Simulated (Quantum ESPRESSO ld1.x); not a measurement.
The numbers below are computed, except where a source is named.
All-electron atom: the rhodium ion Rh33+ in [Ne] 3s2.

Level of theory: scalar-relativistic Kohn-Sham, LDA (Slater exchange, Perdew-Wang correlation), spin-polarised, spherical densities, point nucleus (ld1.x of Quantum ESPRESSO 7.5).

Energy parts (eV):
total: -106357.89
kinetic: 110860.13
electron-nucleus: -229416.30
Hartree: 14247.39
exchange-correlation: -2049.11

Orbitals (lengths in bohr, moments of r in powers of bohr; <r^-3> diverges for s and p1/2; r(max) is where P^2 peaks):
[
 {"orbital": "1s", "occ.": "2", "eigenvalue (eV)": "-24886.1", "<r^2>": "0.001439", "r(max)": "0.021", "<r^-3>": "-"},
 {"orbital": "2s", "occ.": "2", "eigenvalue (eV)": "-5110.39", "<r^2>": "0.02291", "r(max)": "0.119", "<r^-3>": "-"},
 {"orbital": "2p", "occ.": "6", "eigenvalue (eV)": "-4787.25", "<r^2>": "0.01788", "r(max)": "0.095", "<r^-3>": "3356"},
 {"orbital": "3s", "occ.": "2", "eigenvalue (eV)": "-2033.49", "<r^2>": "0.1303", "r(max)": "0.322", "<r^-3>": "-"}
]

The highest occupied level is 3s at -2033.5 eV. For comparison, the ionisation energy in NIST's Atomic Spectra Database is 2063 eV (semi-empirical). In exact Kohn-Sham theory the highest level is minus the ionisation energy, but local and semilocal functionals leave it too shallow, through self-interaction and a potential that decays too fast; potentials with the right tail come closer.

Timing: the calculation behind this took 0.6 s of wall time on one thread (processor not recorded).
